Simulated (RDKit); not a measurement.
Input for RDKit: UFF on H3NSSi (SMILES N[Si]S), a point of a torsion scan.

```python
from rdkit import Chem
from rdkit.Chem import AllChem, rdDetermineBonds

blocks = [
'''6

N    -1.09290260    0.09241781    0.23968628
Si    0.18388737   -0.75425956    0.98615295
S     1.85560238    0.51184074    0.22088029
H    -0.96468450    0.87658166   -0.38737795
H    -2.06015054   -0.17246056    0.32618325
H     1.80424970    1.33110877    1.26128595
''',
]
mol = None
for b in blocks:
    f = Chem.MolFromXYZBlock(b)
    rdDetermineBonds.DetermineBonds(f, charge=0)
    mol = f if mol is None else Chem.CombineMols(mol, f)
Chem.SanitizeMol(mol)
print(Chem.MolToSmiles(Chem.RemoveHs(mol)))
ff = AllChem.UFFGetMoleculeForceField(mol, vdwThresh=100.0, ignoreInterfragInteractions=False)
e = ff.CalcEnergy()
print(f'UFF energy {e:.6f} kcal/mol')
```

It printed:

```
UFFTYPER: Warning: hybridization set to SP3 for atom 1
UFFTYPER: Unrecognized charge state for atom: 1
[H]/[S+]=[Si-]/N
UFF energy 155.499572 kcal/mol
```

The run finished, but bond perception turned the silylene N[Si]S into a zwitterion with an S=Si double bond, and the energy is for that bonding. UFF has no parameters for the charge state given to atom 1 (silicon), so the energy can't be trusted.

Cost: around 0.020 core-seconds (rough).
